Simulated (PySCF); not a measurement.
Species: 2-furaldehyde, C5H4O2.
SMILES: `O=CC1=CC=CO1`

The closed-shell SCF was solved with PySCF and density fitting under several settings on one GFN2-xTB geometry (grid level 2 and gas phase unless stated).

| settings | basis functions | SCF cycles | E (Eh) | HOMO (eV) | LUMO (eV) | dipole (D) |
| --- | --- | --- | --- | --- | --- | --- |
| PBE0/pcSseg-1 | 139 | 15 | -342.9286 | -7.29 | -1.84 | 3.70 |
| CAM-B3LYP/def2-SVPD | 178 | 15 | -342.9606 | -8.55 | -0.87 | 3.78 |

Estimate the rows for these settings: (1) OPBE/pcSseg-1, grid level 4; (2) PBE0/6-311+G(2d,p), IEF-PCM benzene, energy threshold 1e-06 Eh.

```tsv
settings	basis functions	SCF cycles	E (Eh)	HOMO (eV)	LUMO (eV)	dipole (D)
OPBE/pcSseg-1, grid level 4	139	18	-343.1647	-5.84	-2.63	3.61
PBE0/6-311+G(2d,p), IEF-PCM benzene, energy threshold 1e-06 Eh	213	9	-343.0688	-7.18	-1.89	4.41
```

Over all rows, what range does the HOMO–LUMO gap span?

From 3.21 eV (OPBE/pcSseg-1, grid level 4) to 7.68 eV (CAM-B3LYP/def2-SVPD). The functional of the narrowest has no exact exchange, that of the widest range-separated exact exchange.

And the dipole moment?

From 3.61 D (OPBE/pcSseg-1, grid level 4) to 4.41 D (PBE0/6-311+G(2d,p), IEF-PCM benzene, energy threshold 1e-06 Eh); the largest is 1.22 times the smallest, and the median is 3.74 D.

Cycle counts include a coarse-grid stage where the run had one. All basis functions are spherical, in the Pople sets too. The structure is a single GFN2-xTB conformer; no vibrational corrections.

Conformer computed: `[O:1]=[CH:2][c:3]1[cH:4][cH:5][cH:6][o:7]1`: O1–C2–C3–C4 0°.

Wall times with 11 atoms in the input: PBE0/pcSseg-1 NMR shielding, 14 s; TDDFT CAM-B3LYP/def2-SVPD, 26 s; PBE0/6-311+G(2d,p) NMR shielding, 37 s; OPBE/pcSseg-1 NMR shielding, 51 s. They ran on one thread (processor not recorded). The times give a sense of scale, and aren't a controlled comparison.
